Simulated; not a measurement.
Results of a calculation; reference values are marked as such.
The radium ion Ra1.5+, 86.5 electrons, occupied as [Hg] 7s2 6p(up 2.5, down 2) (fractional occupations, a model configuration). Code: a radial shooting solver on a logarithmic mesh with Libxc functionals. Model: scalar-relativistic Kohn-Sham, PBE, spin-polarised, spherical densities, point nucleus.

Unscreened Slater integrals over Kohn-Sham orbitals (cm^-1). They are taken over the spin-up orbitals.

integral    value
F0(7s,7s)   51596
F0(7s,6p)   62047
G1(7s,6p)  6866.6
F0(7s,6s)   63744
G0(7s,6s)  3112.2
F0(6p,6p)   98526
F2(6p,6p)   54050
F0(6p,6s)  107230
G1(6p,6s)   67435
F0(6s,6s)  120010

Derived for the open shells (J is the average intra-shell exchange parameter used in DFT+U). 6p: J = F2/5 = 10810 cm^-1.

The run behind this needed 0.36 s of wall time on one thread (processor not recorded).
